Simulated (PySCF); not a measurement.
# Unknowns

Theoretical values (PySCF 2.14): spin–spin couplings from B3LYP/pcJ-1 (spin–dipole term left out of most H,H and C,H couplings), geometry from GFN2-xTB, GIAO PBE0/pcSseg-1 shieldings. Gas phase, a single conformation, averaged over atoms made equivalent by symmetry, fast rotation or ring inversion, no relativistic terms.

Scale: 1H (σref 31.72) and 13C (σref 186.93) against TMS (reference shieldings calculated alike). Multiplet labels drop J under 1 Hz and among equivalent protons, and merge close values. Unscaled 3J(H,H) run several per cent high. Where no couplings were computed, multiplicities follow the n + 1 count of equivalent neighbours, and m marks all less simple cases (inequivalent or close neighbours, rings, F or P nearby). One-bond C–F couplings are unscaled and too large by tens of Hz. Shifts are as computed. Against solution values, carbons near 30 ppm lie about +3 ppm off and those near 130 ppm about +5 ppm. Of 1211 compounds with measured shifts, 218 miss one by over three times the rms of a fit or turn the order of signals round; such compounds aren't used in these exercises.

Question: C4H9F. 1H NMR (500 MHz, computed): δ 1.36 (d, J = 18.9 Hz, 9H). 13C{1H} NMR (computed): δ 94.1 (d, J = 220.6 Hz), 30.5 (d, J = 23.9 Hz). What is it?

Answer: `CC(C)(C)F`. The formula gives 0 degrees of unsaturation. 2 carbon signals for 4 carbons: some carbons are equivalent by symmetry or fast rotation. Carbon types of the structure: 1 × C, 3 × CH3, which accounts for all hydrogens. δC 94.1: fully substituted sp3 carbon bonded to F; the inductive effect lowers its shielding. δC 30.5: methyl carbon; saturated and bonded to C and H only. δH 1.36: hydrogen on a methyl carbon.

This is the structure that produced the data.

Question: C5H7NOSi. 1H NMR (400 MHz, computed): δ 7.37 (t, 1H), 4.89 (m, 2H), 4.74 (s, 2H), 1.84 (m, 2H). 13C{1H} NMR (computed): δ 155.5 (CH), 123.0 (C), 121.8 (C), 66.7 (CH2), 16.2 (CH2). Give a structure.

Answer: `N#CC1=CC[SiH2]OC1`. The formula gives 4 degrees of unsaturation (1 ring in the answer). 5 carbon signals for 5 carbons: no two carbons are equivalent. Carbon types of the structure: 2 × C, 1 × CH, 2 × CH2, leaving 2 H on heteroatoms. δC 155.5: alkene CH; an sp2 carbon of a C=C bond. δC 123.0: nitrile carbon; this is the usual window of a C≡N carbon, which has no attached hydrogen. δC 121.8: fully substituted alkene carbon; as expected for a trigonal carbon in a double bond. δC 66.7: allylic sp3 CH2 bonded to O; deshielded by the electronegative neighbour.

This is the structure that produced the data.

Wall-clock times: B3LYP/pcJ-1 indirect spin-spin coupling (14 atoms), 29 s; PBE0/pcSseg-1 NMR shielding (2 runs, 14 to 15 atoms), 11 to 95 s each. They ran on one thread of Intel Xeon at 2.5 GHz (where recorded). This isn't a like-for-like benchmark. Some hosts were shared, so the times are rough.
